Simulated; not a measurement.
Computed order of ionisation of francium. At each step one electron was removed from each of the four highest sub-shells of the ion before, moves of one valence electron (up to charge 6) and the configuration listed by NIST were tried, and the lowest configuration was kept. All-electron calculation, scalar-relativistic Kohn-Sham, r2SCAN, spin-polarised, spherical densities, finite nucleus; meta-GGA in the generalised Kohn-Sham scheme; Fermi nuclear charge, rms radius of each element as measured or else 0.836 A^(1/3) + 0.57 fm. Program: a radial shooting solver on a logarithmic mesh with Libxc functionals. Open shells are filled with parallel spins first.

species,lowest configuration found,NIST configuration,margin to the next tried (eV),IE (eV),NIST IE (eV),kind
Fr,[Rn] 7s1,same,1.600,3.950,4.073,exp.
Fr+,[Rn],same,12.503,22.196,22,semi-emp.
Fr2+,[Hg] 6p5,same,17.333,31.203,34,semi-emp.
Fr3+,[Hg] 6p4,same,18.159,40.316,39,theory
Fr4+,[Hg] 6p3,same,19.163,54.305,50,theory
Fr5+,[Hg] 6p2,same,15.431,64.890,67,theory
Fr6+,[Hg] 6p1,same,17.311,75.357,80,theory
Fr7+,[Hg],same,19.752,108.37,106,theory
Fr8+,[Xe] 4f14 5d10 6s1,same,41.206,123.07,120,theory
Fr9+,[Xe] 4f14 5d10,same,42.514,182.64,179,theory
Fr10+,[Xe] 4f14 5d9,same,90.977,203.79,200,theory
Fr11+,[Xe] 4f14 5d8,same,92.306,225.36,222,theory
Fr12+,[Xe] 4f14 5d7,same,93.665,247.28,245,theory
Fr13+,[Xe] 4f14 5d6,same,95.084,269.32,269,theory

Reference values: NIST Atomic Spectra Database (exp. = measured, semi-emp. = semi-empirical, theory = theoretical value adopted there). Open shells are spherical and high-spin; term and fine-structure splittings are not resolved. Spin-orbit splitting is averaged out at the scalar-relativistic level. Tried without a valid solution: [Rn] 5f1.

Beside tabulated values, note that scalar-relativistic runs lack spin-orbit coupling.

Time and hardware: 15 timed runs behind this needed 0.24 to 3.9 s of wall time each (median 0.27 s), on one thread (processor not recorded).
